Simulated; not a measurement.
Relaxation of Gd(CH2SiH3)3 (C₃H₁₅GdSi₃) with UKS r2SCAN-D4/def2-SVP.

```sh
$ dft run in.yaml --threads 6 --pin off --events-out ev --progress --plain --max-ram 7833MiB
```

```yaml
crystal:
  periodic: [false, false, false]
  atoms:
    - {symbol: Gd, position_ang: [-0.024850, -0.044970, 0.216150]}
    - {symbol: C, position_ang: [2.483050, -0.121580, 0.462260]}
    - {symbol: Si, position_ang: [3.196560, 0.387550, -1.198150]}
    - {symbol: H, position_ang: [2.843520, 0.569420, 1.241740]}
    - {symbol: H, position_ang: [2.862000, -1.121490, 0.726320]}
    - {symbol: H, position_ang: [2.675960, -0.529160, -2.255240]}
    - {symbol: H, position_ang: [2.747990, 1.769360, -1.522480]}
    - {symbol: H, position_ang: [4.659970, 0.394100, -1.349400]}
    - {symbol: C, position_ang: [-1.253090, 2.134670, -0.019720]}
    - {symbol: Si, position_ang: [-1.564890, 2.587710, 1.776220]}
    - {symbol: H, position_ang: [-0.670990, 2.933990, -0.503110]}
    - {symbol: H, position_ang: [-2.212450, 2.072720, -0.555570]}
    - {symbol: H, position_ang: [-2.350130, 1.491700, 2.425900]}
    - {symbol: H, position_ang: [-0.253330, 2.674600, 2.491780]}
    - {symbol: H, position_ang: [-2.282990, 3.834920, 2.081420]}
    - {symbol: C, position_ang: [-1.251900, -2.225480, 0.495000]}
    - {symbol: Si, position_ang: [-1.619660, -2.829030, -1.244600]}
    - {symbol: H, position_ang: [-0.662460, -2.987630, 1.029110]}
    - {symbol: H, position_ang: [-2.195960, -2.105280, 1.050230]}
    - {symbol: H, position_ang: [-2.444620, -1.803300, -1.946690]}
    - {symbol: H, position_ang: [-0.344430, -2.978820, -2.000570]}
    - {symbol: H, position_ang: [-2.337300, -4.104010, -1.400580]}
basis:
  gaussian: {orbitals: def2-SVP}
magnetization: {spin_polarized: true, initial_magnetization: 7}
hamiltonian: {xc: r2scan, dispersion: d4}
scf: {lower_state_search: "off"}
output: {orbitals: {seedname: orbitals}}
relax: {f_tol: 0.03, max_steps: 70}
```

Run time 2.8 min (6 threads of Intel Xeon 6975P-C on a shared host), peak host memory 0.67 GiB.

Positions (Å) and forces (eV/Å) at steps 1, 2, 3, 4, 5, 6, 7, 8, 9, 10, 11, 12, 13 of 40:

```xyz
22
step=1 energy=-47803.7024 eV
Gd   -0.025   -0.045    0.216    0.142   -0.241    0.068
C     2.483   -0.122    0.462   -0.957    0.223   -0.530
Si    3.197    0.388   -1.198   -0.378   -0.146    0.675
H     2.844    0.569    1.242    0.013    0.202    0.108
H     2.862   -1.121    0.726   -0.066   -0.255    0.038
H     2.676   -0.529   -2.255   -0.156   -0.079   -0.211
H     2.748    1.769   -1.522   -0.158    0.213   -0.147
H     4.660    0.394   -1.349    0.545   -0.034   -0.034
C    -1.253    2.135   -0.020    0.442   -0.789    0.656
Si   -1.565    2.588    1.776    0.131   -0.242   -0.736
H    -0.671    2.934   -0.503    0.248    0.104   -0.060
H    -2.212    2.073   -0.556   -0.217   -0.159   -0.067
H    -2.350    1.492    2.426   -0.007   -0.194    0.127
H    -0.253    2.675    2.492    0.170   -0.093    0.131
H    -2.283    3.835    2.081   -0.250    0.458    0.108
C    -1.252   -2.225    0.495    0.438    0.858   -0.563
Si   -1.620   -2.829   -1.245    0.112    0.354    0.708
H    -0.662   -2.988    1.029    0.226   -0.072    0.079
H    -2.196   -2.105    1.050   -0.205    0.104    0.047
H    -2.445   -1.803   -1.947   -0.053    0.199   -0.184
H    -0.344   -2.979   -2.001    0.237    0.063   -0.180
H    -2.337   -4.104   -1.401   -0.255   -0.473   -0.032
22
step=2 energy=-47803.9750 eV
Gd    0.011   -0.103    0.222   -0.429    0.734   -0.285
C     2.314   -0.092    0.440    0.838   -0.051   -0.109
Si    3.132    0.388   -1.177   -0.264   -0.001    0.149
H     2.698    0.593    1.222   -0.072    0.082    0.051
H     2.666   -1.106    0.718    0.017   -0.091    0.025
H     2.616   -0.515   -2.261   -0.048   -0.040   -0.066
H     2.690    1.772   -1.549   -0.007    0.056   -0.039
H     4.622    0.371   -1.302    0.087   -0.048    0.101
C    -1.160    1.973    0.015   -0.174    0.279    0.314
Si   -1.539    2.543    1.759    0.210   -0.357   -0.268
H    -0.573    2.769   -0.484    0.131   -0.034   -0.036
H    -2.119    1.900   -0.536   -0.039   -0.130   -0.041
H    -2.315    1.449    2.440   -0.045   -0.018    0.082
H    -0.235    2.623    2.505    0.039    0.025    0.089
H    -2.267    3.818    2.034   -0.053    0.102   -0.079
C    -1.183   -2.071    0.467   -0.331   -0.762   -0.115
Si   -1.594   -2.770   -1.223    0.077    0.237    0.169
H    -0.580   -2.824    1.012    0.075   -0.066    0.036
H    -2.135   -1.968    1.025   -0.040    0.121    0.031
H    -2.412   -1.756   -1.970   -0.025    0.031   -0.053
H    -0.321   -2.922   -2.005    0.089    0.009   -0.057
H    -2.317   -4.071   -1.350   -0.036   -0.081    0.101
22
step=3 energy=-47804.0457 eV
Gd   -0.012   -0.062    0.155    0.063   -0.118   -0.202
C     2.330   -0.109    0.445    0.208    0.121   -0.035
Si    3.110    0.376   -1.182   -0.045   -0.063    0.226
H     2.663    0.613    1.222   -0.011   -0.015   -0.042
H     2.700   -1.111    0.747   -0.068    0.038   -0.020
H     2.583   -0.526   -2.267   -0.021   -0.014   -0.031
H     2.669    1.761   -1.561   -0.007    0.024   -0.008
H     4.605    0.344   -1.279    0.018   -0.006   -0.028
C    -1.177    2.000    0.012   -0.075    0.115    0.249
Si   -1.528    2.526    1.769    0.042   -0.069   -0.183
H    -0.570    2.777   -0.495    0.004   -0.014    0.026
H    -2.132    1.898   -0.543    0.006   -0.011    0.028
H    -2.307    1.440    2.465   -0.009   -0.001   -0.016
H    -0.227    2.611    2.528    0.009    0.004   -0.017
H    -2.258    3.810    2.021   -0.015    0.030    0.001
C    -1.174   -2.093    0.469   -0.179   -0.129   -0.064
Si   -1.575   -2.758   -1.230    0.046    0.048    0.230
H    -0.587   -2.853    1.026    0.013    0.062   -0.029
H    -2.124   -1.934    1.021    0.019   -0.006   -0.021
H    -2.391   -1.742   -1.982   -0.014    0.024   -0.015
H    -0.298   -2.903   -2.013    0.024   -0.003   -0.028
H    -2.300   -4.065   -1.328   -0.008   -0.017   -0.022
22
step=4 energy=-47804.0830 eV
Gd    0.001   -0.087    0.042    0.071   -0.107   -0.234
C     2.353   -0.075    0.450   -0.126    0.082    0.058
Si    3.129    0.392   -1.176    0.046   -0.008    0.194
H     2.666    0.660    1.223   -0.037   -0.076   -0.076
H     2.708   -1.078    0.770   -0.024    0.058   -0.012
H     2.590   -0.511   -2.259   -0.035   -0.018   -0.019
H     2.693    1.778   -1.563    0.007    0.002   -0.009
H     4.625    0.345   -1.272   -0.012   -0.004   -0.068
C    -1.173    1.985    0.025    0.054   -0.104    0.127
Si   -1.517    2.507    1.774    0.026   -0.048    0.023
H    -0.558    2.754   -0.487   -0.026   -0.007    0.010
H    -2.127    1.873   -0.531    0.019    0.017    0.012
H    -2.303    1.425    2.471    0.001    0.039   -0.024
H    -0.215    2.597    2.532   -0.033    0.017   -0.029
H    -2.247    3.796    2.011    0.001    0.002   -0.003
C    -1.210   -2.099    0.468    0.023    0.132    0.017
Si   -1.599   -2.764   -1.225   -0.042   -0.044    0.188
H    -0.607   -2.841    1.033   -0.032    0.044   -0.025
H    -2.158   -1.929    1.023    0.087   -0.009   -0.041
H    -2.412   -1.748   -1.983   -0.002    0.012   -0.014
H    -0.318   -2.905   -2.009    0.023    0.014   -0.011
H    -2.321   -4.075   -1.318    0.012    0.006   -0.066
22
step=5 energy=-47804.1479 eV
Gd    0.016   -0.114   -0.152    0.059   -0.042   -0.095
C     2.339   -0.057    0.456   -0.247    0.059    0.059
Si    3.131    0.396   -1.158    0.153    0.063    0.113
H     2.636    0.687    1.227   -0.093   -0.099   -0.072
H     2.689   -1.057    0.791   -0.044    0.063   -0.004
H     2.580   -0.502   -2.244   -0.076   -0.023   -0.007
H     2.704    1.783   -1.559    0.010   -0.021   -0.001
H     4.628    0.336   -1.269   -0.061   -0.016   -0.064
C    -1.160    1.957    0.045    0.156   -0.281   -0.055
Si   -1.506    2.488    1.785    0.045   -0.083    0.242
H    -0.546    2.726   -0.468   -0.036   -0.003   -0.012
H    -2.115    1.846   -0.510    0.020    0.030   -0.013
H    -2.305    1.418    2.483    0.010    0.076   -0.019
H    -0.206    2.592    2.542   -0.072    0.029   -0.025
H    -2.237    3.785    2.000    0.020   -0.032   -0.044
C    -1.212   -2.082    0.468    0.104    0.216    0.019
Si   -1.607   -2.763   -1.210   -0.118   -0.138    0.092
H    -0.605   -2.814    1.040   -0.032    0.081   -0.019
H    -2.155   -1.898    1.025    0.124    0.027   -0.031
H    -2.418   -1.750   -1.978    0.012    0.012   -0.003
H    -0.325   -2.898   -2.000    0.028    0.038    0.000
H    -2.325   -4.078   -1.312    0.039    0.043   -0.062
22
step=6 energy=-47804.2124 eV
Gd    0.038   -0.144   -0.344   -0.005    0.088    0.217
C     2.301   -0.039    0.460   -0.170    0.037   -0.028
Si    3.129    0.404   -1.136    0.142    0.094    0.050
H     2.568    0.711    1.233   -0.146   -0.083   -0.042
H     2.647   -1.034    0.811   -0.074    0.053   -0.004
H     2.544   -0.486   -2.220   -0.092   -0.017   -0.004
H     2.718    1.792   -1.553    0.029   -0.033    0.015
H     4.623    0.311   -1.272   -0.096   -0.031   -0.040
C    -1.134    1.905    0.062    0.218   -0.382   -0.219
Si   -1.484    2.449    1.798    0.012   -0.027    0.251
H    -0.529    2.683   -0.452   -0.029    0.002   -0.005
H    -2.092    1.808   -0.492    0.016    0.023   -0.005
H    -2.311    1.409    2.505    0.042    0.054   -0.011
H    -0.195    2.589    2.562   -0.069   -0.009   -0.016
H    -2.216    3.755    1.968    0.038   -0.064   -0.066
C    -1.196   -2.043    0.461    0.084    0.125   -0.063
Si   -1.615   -2.762   -1.192   -0.113   -0.103    0.017
H    -0.588   -2.764    1.045   -0.003    0.111   -0.013
H    -2.128   -1.834    1.026    0.134    0.080   -0.017
H    -2.422   -1.750   -1.973    0.006   -0.008    0.011
H    -0.332   -2.879   -1.991    0.023    0.035    0.001
H    -2.323   -4.082   -1.307    0.054    0.058   -0.031
22
step=7 energy=-47804.2757 eV
Gd    0.073   -0.181   -0.525   -0.023    0.169    0.531
C     2.241    0.003    0.485   -0.018    0.051   -0.104
Si    3.108    0.431   -1.093    0.121    0.137    0.042
H     2.445    0.764    1.266   -0.162   -0.106   -0.080
H     2.577   -0.986    0.862   -0.087    0.047   -0.010
H     2.409   -0.405   -2.171   -0.066    0.019    0.009
H     2.777    1.845   -1.500    0.062   -0.096    0.034
H     4.589    0.222   -1.293   -0.203   -0.042   -0.018
C    -1.087    1.827    0.045    0.198   -0.352   -0.332
Si   -1.429    2.366    1.790   -0.046    0.081    0.094
H    -0.502    2.625   -0.464   -0.019   -0.008    0.029
H    -2.055    1.753   -0.498    0.017    0.011    0.029
H    -2.277    1.358    2.511    0.053    0.006   -0.019
H    -0.154    2.536    2.564   -0.028   -0.040   -0.016
H    -2.162    3.682    1.905    0.055   -0.101   -0.023
C    -1.169   -1.987    0.446   -0.033   -0.004   -0.120
Si   -1.634   -2.759   -1.172   -0.077    0.053    0.009
H    -0.554   -2.684    1.051    0.016    0.112   -0.025
H    -2.072   -1.716    1.032    0.173    0.065   -0.068
H    -2.468   -1.767   -1.952    0.000   -0.054    0.036
H    -0.356   -2.827   -1.996    0.006    0.016   -0.004
H    -2.300   -4.099   -1.293    0.061    0.038    0.005
22
step=8 energy=-47804.3479 eV
Gd    0.103   -0.196   -0.546   -0.014    0.083    0.267
C     2.221    0.041    0.522    0.082    0.095    0.016
Si    3.090    0.462   -1.052    0.150    0.099   -0.049
H     2.370    0.808    1.311   -0.094   -0.149   -0.143
H     2.541   -0.946    0.915   -0.050    0.053   -0.005
H     2.256   -0.291   -2.122    0.037    0.073    0.057
H     2.865    1.908   -1.427    0.087   -0.187    0.054
H     4.537    0.099   -1.337   -0.377    0.022    0.029
C    -1.062    1.787   -0.007    0.075   -0.135   -0.199
Si   -1.386    2.302    1.755   -0.061    0.103   -0.012
H    -0.490    2.602   -0.507   -0.011   -0.027    0.042
H    -2.040    1.727   -0.536    0.035   -0.010    0.045
H    -2.225    1.292    2.480    0.027   -0.022   -0.030
H    -0.110    2.463    2.528    0.011   -0.030   -0.025
H    -2.115    3.616    1.875    0.037   -0.068    0.015
C    -1.155   -1.963    0.435   -0.147   -0.026    0.018
Si   -1.653   -2.754   -1.163   -0.044    0.153    0.004
H    -0.527   -2.637    1.052   -0.007    0.058   -0.031
H    -2.030   -1.638    1.040    0.204   -0.031   -0.133
H    -2.545   -1.795   -1.921    0.013   -0.091    0.064
H    -0.388   -2.764   -2.017   -0.013    0.011   -0.007
H    -2.255   -4.123   -1.278    0.060    0.026    0.020
22
step=9 energy=-47804.4016 eV
Gd    0.122   -0.205   -0.544   -0.051    0.030    0.059
C     2.201    0.068    0.564    0.110    0.047    0.063
Si    3.060    0.484   -1.008    0.313    0.054   -0.200
H     2.312    0.835    1.355   -0.040   -0.103   -0.135
H     2.504   -0.920    0.966   -0.014    0.040   -0.002
H     2.119   -0.156   -2.086    0.115    0.107    0.120
H     2.984    1.957   -1.337    0.044   -0.260    0.051
H     4.437   -0.047   -1.381   -0.420    0.116    0.098
C    -1.043    1.766   -0.069   -0.061    0.100   -0.039
Si   -1.352    2.259    1.704    0.006   -0.020   -0.031
H    -0.482    2.592   -0.559   -0.002   -0.033    0.005
H    -2.027    1.706   -0.583    0.026   -0.013    0.010
H    -2.169    1.222    2.417   -0.005   -0.006   -0.015
H    -0.065    2.393    2.462    0.011    0.008   -0.013
H    -2.081    3.563    1.868    0.008   -0.017    0.008
C    -1.140   -1.949    0.438   -0.137   -0.029    0.104
Si   -1.658   -2.728   -1.151   -0.172    0.014   -0.012
H    -0.493   -2.610    1.048   -0.015    0.008   -0.031
H    -1.993   -1.605    1.061    0.143   -0.057   -0.124
H    -2.660   -1.834   -1.853    0.102   -0.120    0.084
H    -0.423   -2.648   -2.055   -0.044    0.062    0.008
H    -2.154   -4.143   -1.257    0.084    0.073   -0.008
22
step=10 energy=-47804.4395 eV
Gd    0.107   -0.203   -0.520    0.160   -0.044   -0.169
C     2.202    0.075    0.566    0.055   -0.022    0.123
Si    3.097    0.487   -0.983   -0.028    0.005   -0.317
H     2.276    0.844    1.354    0.018   -0.025   -0.027
H     2.488   -0.909    0.984    0.014    0.023    0.018
H     2.094   -0.037   -2.073    0.140    0.045    0.078
H     3.126    1.964   -1.282    0.075   -0.221    0.069
H     4.407   -0.162   -1.387   -0.312    0.143    0.121
C    -1.057    1.777   -0.111   -0.079    0.106    0.046
Si   -1.344    2.240    1.673   -0.022    0.039   -0.052
H    -0.494    2.602   -0.599    0.001   -0.023    0.000
H    -2.044    1.717   -0.617    0.014   -0.005    0.004
H    -2.151    1.188    2.375    0.012   -0.009   -0.003
H    -0.045    2.370    2.412    0.002   -0.014   -0.006
H    -2.073    3.538    1.871   -0.010    0.009    0.020
C    -1.144   -1.959    0.454   -0.076   -0.051    0.115
Si   -1.685   -2.726   -1.129   -0.090    0.061   -0.179
H    -0.469   -2.612    1.042   -0.018   -0.010   -0.009
H    -1.981   -1.630    1.098    0.027   -0.041   -0.028
H    -2.782   -1.900   -1.768    0.104   -0.187    0.129
H    -0.499   -2.473   -2.089   -0.097   -0.008    0.078
H    -2.028   -4.191   -1.270    0.108    0.229   -0.011
22
step=11 energy=-47804.4768 eV
Gd    0.119   -0.206   -0.539   -0.136   -0.019    0.075
C     2.196    0.066    0.586   -0.041   -0.108   -0.075
Si    3.066    0.462   -0.981    0.291    0.161   -0.050
H     2.270    0.847    1.359    0.005    0.041   -0.028
H     2.492   -0.909    1.019   -0.004    0.015   -0.018
H     2.056    0.012   -2.092    0.089    0.050    0.125
H     3.230    1.937   -1.225   -0.070   -0.179   -0.017
H     4.332   -0.240   -1.377   -0.115   -0.006    0.005
C    -1.065    1.775   -0.143   -0.030    0.044    0.037
Si   -1.345    2.233    1.644    0.013   -0.032   -0.011
H    -0.499    2.595   -0.633    0.003    0.010   -0.018
H    -2.052    1.713   -0.647    0.008   -0.008   -0.016
H    -2.134    1.167    2.345   -0.012    0.007   -0.005
H    -0.039    2.351    2.373    0.002    0.016   -0.007
H    -2.077    3.525    1.867   -0.005    0.006   -0.003
C    -1.140   -1.948    0.477    0.028   -0.074   -0.013
Si   -1.683   -2.685   -1.116   -0.205   -0.142   -0.172
H    -0.444   -2.603    1.038   -0.010    0.009   -0.017
H    -1.973   -1.655    1.139   -0.001    0.014   -0.011
H    -2.904   -1.971   -1.667    0.266   -0.179    0.092
H    -0.549   -2.285   -2.112   -0.179    0.018    0.128
H    -1.859   -4.180   -1.316    0.105    0.354   -0.001
22
step=12 energy=-47804.5222 eV
Gd    0.109   -0.202   -0.506   -0.047   -0.037    0.029
C     2.205    0.057    0.593    0.012   -0.012   -0.011
Si    3.085    0.430   -0.976    0.064    0.022    0.003
H     2.284    0.857    1.348   -0.004   -0.001   -0.027
H     2.503   -0.906    1.050    0.002    0.006   -0.016
H     2.049    0.011   -2.068    0.036    0.008    0.027
H     3.276    1.891   -1.242   -0.013   -0.054   -0.005
H     4.313   -0.323   -1.381   -0.037   -0.010   -0.001
C    -1.084    1.782   -0.150   -0.026    0.043    0.006
Si   -1.353    2.247    1.633   -0.006    0.005    0.005
H    -0.533    2.603   -0.656    0.002   -0.005   -0.004
H    -2.072    1.696   -0.650    0.008   -0.003   -0.001
H    -2.126    1.175    2.343   -0.005    0.004    0.005
H    -0.040    2.381    2.348   -0.005    0.010   -0.001
H    -2.095    3.533    1.863   -0.004    0.005   -0.001
C    -1.143   -1.967    0.494    0.019   -0.035   -0.002
Si   -1.685   -2.660   -1.118   -0.040   -0.016   -0.021
H    -0.444   -2.633    1.035    0.010   -0.002   -0.013
H    -1.970   -1.691    1.169   -0.025    0.015   -0.015
H    -2.963   -2.047   -1.616    0.080   -0.067    0.031
H    -0.623   -2.099   -2.112   -0.064    0.016    0.034
H    -1.694   -4.136   -1.398    0.044    0.110   -0.019
22
step=13 energy=-47804.5460 eV
Gd    0.091   -0.182   -0.455   -0.012   -0.026   -0.029
C     2.213    0.042    0.601    0.017    0.005   -0.003
Si    3.073    0.375   -0.987    0.038    0.013    0.013
H     2.315    0.854    1.340    0.010   -0.003   -0.011
H     2.504   -0.918    1.066   -0.001    0.004    0.001
H     1.999   -0.010   -2.052    0.012   -0.008    0.002
H     3.312    1.823   -1.273   -0.002   -0.025   -0.004
H     4.260   -0.431   -1.409   -0.028   -0.013   -0.005
C    -1.107    1.813   -0.136   -0.017    0.015    0.038
Si   -1.375    2.295    1.643   -0.009    0.011   -0.036
H    -0.556    2.626   -0.656   -0.005   -0.007    0.006
H    -2.092    1.712   -0.638    0.008    0.006    0.007
H    -2.140    1.222    2.361   -0.007    0.003    0.007
H    -0.059    2.436    2.352   -0.003    0.013    0.003
H    -2.122    3.579    1.868    0.000    0.000    0.004
C    -1.133   -1.992    0.501   -0.001   -0.017    0.002
Si   -1.644   -2.651   -1.133   -0.024   -0.009   -0.016
H    -0.431   -2.659    1.036   -0.002    0.009    0.004
H    -1.974   -1.735    1.167   -0.013   -0.011   -0.007
H    -2.971   -2.138   -1.602    0.031   -0.032    0.015
H    -0.647   -1.958   -2.113   -0.028    0.010    0.017
H    -1.514   -4.103   -1.480    0.036    0.062   -0.011
```

In the def2 sets Gd takes a core potential; there is no spin–orbit coupling.
